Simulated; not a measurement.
Consider the adduct formation: CH₃NH₂ + `[F][Al]([F])[F]` → `C[NH2+][Al-]([F])([F])[F]`.

Program: an electronic-structure code. Geometries: PBE0-D4/def2-TZVP. ΔE: electronic, gas phase. CBS: MP2 limit from def2 TZ/QZ plus the TZ coupled-cluster correction, frozen cores. This one scheme is used for every species. Functionals use def2-TZVPP. B3LYP here is the variant with VWN-RPA as its local correlation; programs differ in this. HSE06 is defined as in plane-wave codes. Each species was taken in one conformer, which may not be the lowest.

```tsv
level	ΔE (kcal/mol)	difference from CCSD(T)/CBS
LDA (SPW92)	-50.5	-5.1
PBE-D4	-43.9	1.5
BLYP-D4	-42.6	2.8
B97M-V	-44.9	0.5
PBE0-D4	-45.8	-0.4
B3LYP-D4	-44.8	0.6
r2SCANh-D4	-47.0	-1.6
r2SCAN0-D4	-47.6	-2.2
HSE06-D4	-45.7	-0.3
BHLYP-D4	-47.3	-1.9
CAM-B3LYP-D4	-46.5	-1.1
ωB97X-V	-46.1	-0.7
ωB97M-V	-45.7	-0.3
B2PLYP	-43.2	2.2
PBE-QIDH	-45.8	-0.4
PBE	-41.8	3.6
revPBE	-37.4	8.0
BLYP	-38.2	7.2
r2SCAN	-46.1	-0.7
PBE0	-44.0	1.4
B3LYP	-41.5	3.9
r2SCANh	-46.4	-1.0
HSE06	-44.0	1.4
BHLYP	-44.8	0.6
CAM-B3LYP	-44.6	0.8
LC-ωPBE	-44.7	0.7
RPA@PBE/def2-TZVPP	-43.7	1.7
HF/def2-SVP	-48.1	-2.7
MP2/def2-SVP	-49.6	-4.2
CCSD/def2-SVP	-49.4	-4.0
CCSD(T)/def2-SVP	-49.6	-4.2
HF/def2-TZVPP	-42.6	2.8
MP2/def2-TZVPP	-44.6	0.8
SCS-MP2/def2-TZVPP	-43.8	1.6
CCSD(T)/def2-TZVPP	-45.1	0.3
HF/def2-QZVPP	-42.1	3.3
MP2/def2-QZVPP	-44.5	0.9
HF/CBS(def2)	-42.0	3.4
MP2/CBS(def2)	-44.8	0.6
CCSD/CBS(def2)	-45.1	0.3
CCSD(T)/CBS	-45.4	0
```

Largest T1 diagnostic among the species: 0.013.

Leaving LDA and LC-ωPBE aside and taking each functional with its dispersion term where it has one, the values spread over 5.1 kcal/mol, from r2SCAN0-D4 to BLYP-D4. LDA lies −8.7 kcal/mol from PBE without D4. From r2SCAN to r2SCAN0 (25 % exact exchange), in def2-TZVPP and without D4, ΔE moves by −0.9 kcal/mol.

CCSD(T)/CBS has its own doubt, a few kJ/mol and more with outer-core shells, so smaller differences from it don't rank the levels.

Wall-clock times of runs on species here (4 to 11 atoms): LC-wPBE/def2-TZVPP single point, 0.4 s on 4 threads; CAM-B3LYP-D4/def2-TZVPP single point (3 runs), 0.4 to 4 s each on 2 to 4 threads; B97M-V/def2-TZVPP single point (3 runs), 0.7 to 10 s each on 2 to 4 threads; PBE0-D4/def2-TZVP vibrational analysis (2 runs), 25 s to 3.1 min each on 2 to 4 threads. They ran on AMD EPYC 9R45 or Arm Neoverse V1 (where recorded). Some hosts were shared with other jobs. The program was a development build.
